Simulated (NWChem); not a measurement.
System: AlH5SO3; SMILES of its parts S.[Al]([OH])([OH])[OH]

The following NWChem deck was run.

```
start job
memory heap 200 mb stack 900 mb global 1100 mb
geometry units angstroms noautoz
  Al    -0.119599    -0.573642    -0.029087
  O      1.196509    -0.722401     1.089471
  H      1.021322    -1.104124     1.963965
  O     -1.641917    -1.231082     0.447728
  H     -2.373204    -1.291339    -0.185489
  O      0.357280    -0.426777    -1.716683
  H      0.954468    -1.084094    -2.109340
  S     -0.155851     1.999342    -0.107420
  H      0.993154     1.826862     0.610280
  H      0.419832     1.460312    -1.249742
end
basis spherical
  * library aug-pcseg-1
end
dft
  xc pbe0
  iterations 150
  mulliken
end
task dft energy
```

Parts of the log:

```
             Northwest Computational Chemistry Package (NWChem) 7.3.0
             --------------------------------------------------------

 C1  symmetry detected

                             Geometry "geometry" -> ""
                             -------------------------

 Output coordinates in angstroms (scale by  1.889725989 to convert to a.u.)

  No.       Tag          Charge          X              Y              Z
 ---- ---------------- ---------- -------------- -------------- --------------
    1 Al                  13.0000    -0.02980299     0.66684598     0.04502368
    2 O                    8.0000     1.63512332     0.83151661     0.49927632
    3 H                    1.0000     2.22160841     1.35492821    -0.06924653
    4 O                    8.0000    -0.56496263     1.55237755    -1.33572611
    5 H                    1.0000    -1.50754029     1.59961799    -1.55638661
    6 O                    8.0000    -1.11379759     0.22100409     1.35770944
    7 H                    1.0000    -1.12181813     0.74285850     2.17653928
    8 S                   16.0000     0.02919418    -1.86948385    -0.39229462
    9 H                    1.0000     1.27029236    -1.72195874     0.15812958
   10 H                    1.0000    -0.59311520    -1.57188811     0.81229311

 Effective nuclear repulsion energy (a.u.)     297.5746489280

                                 NWChem DFT Module
                                 -----------------

 Summary of "ao basis" -> "ao basis" (spherical)
 ------------------------------------------------------------------------------
       Tag                 Description            Shells   Functions and Types
 ---------------- ------------------------------  ------  ---------------------
 Al                       aug-pcseg-1               11       27   5s4p2d
 O                        aug-pcseg-1                9       23   4s3p2d
 H                        aug-pcseg-1                5        9   3s2p
 S                        aug-pcseg-1               11       27   5s4p2d

            General Information
            -------------------
          SCF calculation type: DFT
          Wavefunction type:  closed shell.
          No. of atoms     :    10
          No. of electrons :    58
           Alpha electrons :    29
            Beta electrons :    29
          Charge           :     0
          Spin multiplicity:     1
          Use of symmetry is: off; symmetry adaption is: off
          Maximum number of iterations: 150
          AO basis - number of functions:   168
                     number of shells:    74
          Convergence on energy requested:  1.00D-06
          Convergence on density requested:  1.00D-05
          Convergence on gradient requested:  5.00D-04

              XC Information
              --------------
                         PBE0 Method XC Functional
                     Hartree-Fock (Exact) Exchange  0.250
          PerdewBurkeErnzerhof Exchange Functional  0.750
            Perdew 1991 LDA Correlation Functional  1.000 local
           PerdewBurkeErnz. Correlation Functional  1.000 non-local

             Grid Information
             ----------------
          Grid used for XC integration:  medium
          Radial quadrature: Mura-Knowles
          Angular quadrature: Lebedev.
          Tag              B.-S. Rad. Rad. Pts. Rad. Cut. Ang. Pts.
          ---              ---------- --------- --------- ---------
          Al                  1.25       88          15.0       590
          O                   0.60       49          15.0       434
          H                   0.35       45          16.0       434
          S                   1.00       88          16.0       590
          Grid pruning is: on
          Number of quadrature shells:   548
          Spatial weights used:  Erf1

      Superposition of Atomic Density Guess
      -------------------------------------

 Sum of atomic energies:        -865.99638837

      Non-variational initial energy
      ------------------------------

 Total energy =    -867.121239
 1-e energy   =   -1789.580809
 2-e energy   =     624.884921
 HOMO         =      -0.374907
 LUMO         =      -0.044332

     ---------------------------------------------
      Total Density - Mulliken Population Analysis
     ---------------------------------------------

    Atom       Charge   Shell Charges
 -----------   ------   -------------------------------------------------------
    1 Al  13    11.06   2.00  2.00  0.34 -0.13  0.00  5.99  0.52  0.06 -0.00  0.18  0.10
    2 O    8     9.10   2.00  0.93  0.89 -0.12  3.22  2.05  0.12  0.00  0.00
    3 H    1     0.59   0.55 -0.03 -0.01  0.05  0.03
    4 O    8     9.06   2.00  0.92  0.89 -0.11  3.23  2.05  0.08  0.00  0.00
    5 H    1     0.60   0.55 -0.03 -0.02  0.05  0.05
    6 O    8     9.16   2.00  0.93  0.89 -0.07  3.21  2.07  0.13  0.00  0.01
    7 H    1     0.60   0.55 -0.03 -0.02  0.05  0.05
    8 S   16    16.95   2.00  2.00  1.14  0.80  0.09  5.99  3.11  1.63  0.10  0.04  0.04
    9 H    1     0.48   0.57 -0.03 -0.03  0.02 -0.05
   10 H    1     0.40   0.56 -0.05 -0.04  0.02 -0.09

   convergence    iter        energy       DeltaE   RMS-Dens  Diis-err
 ---------------- ----- ----------------- --------- --------- ---------
 d= 0,ls=0.0,diis     1   -868.7602614891 -1.17D+03  2.00D-02  1.58D+00
 d= 0,ls=0.0,diis     2   -868.5802836594  1.80D-01  1.03D-02  3.60D+00
 d= 0,ls=0.0,diis     3   -868.9276622567 -3.47D-01  1.08D-03  2.50D-02
 d= 0,ls=0.0,diis     4   -868.9301236639 -2.46D-03  3.57D-04  1.07D-03
 d= 0,ls=0.0,diis     5   -868.9302862223 -1.63D-04  8.94D-05  1.30D-04
  Resetting Diis
 d= 0,ls=0.0,diis     6   -868.9303016961 -1.55D-05  2.80D-05  2.03D-05
 d= 0,ls=0.0,diis     7   -868.9303035310 -1.83D-06  1.86D-05  1.83D-06
 d= 0,ls=0.0,diis     8   -868.9303033050  2.26D-07  9.80D-06  4.31D-06

         Total DFT energy =     -868.930303304992
      One electron energy =    -1795.381936470234
           Coulomb energy =      700.440336731203
    Exchange-Corr. energy =      -71.563352493998
 Nuclear repulsion energy =      297.574648928038

 Numeric. integr. density =       57.999982596603

                       DFT Final Molecular Orbital Analysis
                       ------------------------------------

 Vector   27  Occ=2.000000D+00  E=-3.232183D-01
              MO Center= -1.8D-01,  5.6D-01,  5.7D-01, r^2= 3.6D+00
   Bfn.  Coefficient  Atom+Function         Bfn.  Coefficient  Atom+Function
  ----- ------------  ---------------      ----- ------------  ---------------
    97      0.343845   6 O  py               33     -0.289173   2 O  py
   100      0.262617   6 O  py               96     -0.222659   6 O  px
    36     -0.215042   2 O  py               98     -0.195775   6 O  pz
    65      0.186098   4 O  py               95     -0.179394   6 O  s
    99     -0.178413   6 O  px               66     -0.159164   4 O  pz

 Vector   28  Occ=2.000000D+00  E=-3.155698D-01
              MO Center= -4.0D-01,  1.1D+00, -9.3D-01, r^2= 2.7D+00
   Bfn.  Coefficient  Atom+Function         Bfn.  Coefficient  Atom+Function
  ----- ------------  ---------------      ----- ------------  ---------------
    65      0.434423   4 O  py               66      0.345601   4 O  pz
    68      0.328919   4 O  py               69      0.255465   4 O  pz
   133      0.175346   8 S  py               33     -0.139064   2 O  py
   134     -0.133848   8 S  pz               97     -0.119136   6 O  py
   136      0.117496   8 S  py               36     -0.104096   2 O  py

 Vector   29  Occ=2.000000D+00  E=-3.093364D-01
              MO Center=  5.4D-01, -1.3D-01,  1.8D-01, r^2= 4.4D+00
   Bfn.  Coefficient  Atom+Function         Bfn.  Coefficient  Atom+Function
  ----- ------------  ---------------      ----- ------------  ---------------
   133      0.457511   8 S  py               33      0.327658   2 O  py
   136      0.284428   8 S  py               34      0.271549   2 O  pz
    36      0.255263   2 O  py               96     -0.215419   6 O  px
    37      0.204964   2 O  pz              130     -0.169397   8 S  py
    99     -0.167459   6 O  px               65      0.142450   4 O  py

 Vector   30  Occ=0.000000D+00  E=-2.565205D-02
              MO Center= -3.0D-02, -1.3D-01,  2.6D-01, r^2= 1.4D+01
   Bfn.  Coefficient  Atom+Function         Bfn.  Coefficient  Atom+Function
  ----- ------------  ---------------      ----- ------------  ---------------
   128      0.865853   8 S  s               153     -0.571518   9 H  s
     4     -0.476296   1 Al s               152     -0.454769   9 H  s
   127      0.410214   8 S  s                 5     -0.373654   1 Al s
    95      0.305886   6 O  s                31      0.231759   2 O  s
    63      0.231947   4 O  s               116     -0.222470   7 H  s

 Vector   31  Occ=0.000000D+00  E=-4.828329D-03
              MO Center=  3.5D-02, -1.2D+00,  1.9D-01, r^2= 8.5D+00
   Bfn.  Coefficient  Atom+Function         Bfn.  Coefficient  Atom+Function
  ----- ------------  ---------------      ----- ------------  ---------------
   153      1.329626   9 H  s               162     -1.182088  10 H  s
   152      1.151005   9 H  s               135     -0.940225   8 S  px
   161     -0.868634  10 H  s               138     -0.700858   8 S  px
   132     -0.389096   8 S  px              117     -0.327737   7 H  s
   151      0.290630   9 H  s               140      0.265819   8 S  pz

[...]
```

Level: PBE0/aug-pcseg-1. Geometry: optimised at PBE-D3(BJ)/def2-SVP.
